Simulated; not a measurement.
Reactions of C3H2N2 (`N#CCC#N`).

Program: an electronic-structure code. Geometries: PBE0-D4/def2-TZVP. ΔE: electronic, gas phase. CBS: MP2 limit from def2 TZ/QZ plus the TZ coupled-cluster correction, frozen cores. This one scheme is used for every species, atoms too. Open shells (•) are unrestricted, without spin–orbit coupling. Spin–orbit coupling would lower the free atoms: a little for C. One conformer a species, not always the lowest. Close contacts that the SMILES don't draw, and that count in the energies: O···B 1.68 Å in `BCO`.

**Question.** Order these by ΔE at CCSD(T)/CBS, lowest first. (Estimate.)
A. `N#CCC#N` + CH₃OH → `COCC#N` + `C#N`
B. `N#CCC#N` + `BCO` → `BCOC#N` + acetonitrile
C. `N#CCC#N` + `OCF` → `N#CCOCF` + `C#N`
D. `N#CCC#N` + ethane → `CCCC#N` + `C#N`
E. `N#CCC#N` + `CC=N` → `CC(=N)C#N` + acetonitrile
F. `N#CCC#N` → 3 C• + 2 H• + 2 N•
G. `N#CCC#N` + BH₃ → `BC#N` + acetonitrile

**Answer.** G (-24.7 kcal/mol), E (-8.3 kcal/mol), D (-2.5 kcal/mol), B (+5.8 kcal/mol), A (+9.6 kcal/mol), C (+13.2 kcal/mol), F (+799.0 kcal/mol).

Largest T1 diagnostic: 0.014, for `BC#N`.

Wall-clock times of runs on species here: PBE0-D4/def2-TZVP vibrational analysis (14 runs), 3.5 s to 5.5 min each. They ran on 2 to 4 threads of various AMD EPYC, Arm Neoverse and Intel Xeon processors (where recorded). Some shared hosts; development build.
